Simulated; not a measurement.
Spin polarisation of the 7p2 shell in neutral flerovium. Start: [Rn] 5f14 6d10 7s2 7p(up 1, down 1); electrons of 7p are moved from spin down to spin up, other shells keep equal spins. All-electron calculation, scalar-relativistic Kohn-Sham, LDA (Slater exchange, Perdew-Wang correlation), spin-polarised, spherical densities, finite nucleus; Fermi nuclear charge, rms radius of each element as measured or else 0.836 A^(1/3) + 0.57 fm. Program: a radial shooting solver on a logarithmic mesh with Libxc functionals.

| moment (Bohr magnetons) | E - E(0) (eV) | e(7p up) (eV) | e(7p down) (eV) | 7s down minus up (eV) | 6d down minus up (eV) | 6p down minus up (eV) |
|---|---|---|---|---|---|---|
| 0 | 0.000 | -3.454 | -3.454 | 0.000 | 0.000 | 0.000 |
| 0.5 | -0.028 | -3.558 | -3.334 | 0.148 | 0.052 | 0.011 |
| 1 | -0.112 | -3.648 | -3.195 | 0.297 | 0.105 | 0.021 |
| 1.5 | -0.255 | -3.724 | -3.036 | 0.447 | 0.158 | 0.032 |
| 2 | -0.457 | -3.784 | -2.849 | 0.599 | 0.211 | 0.042 |

At moment 2 the spin-polarisation energy is -0.457 eV and the 7p exchange splitting 0.935 eV, that is 0.467 eV per Bohr magneton; E = -I m^2/4 would give I = 0.457 eV.

Run times: 5 timed runs behind this took 0.38 to 0.39 s of wall time each (median 0.38 s), on one thread (processor not recorded).
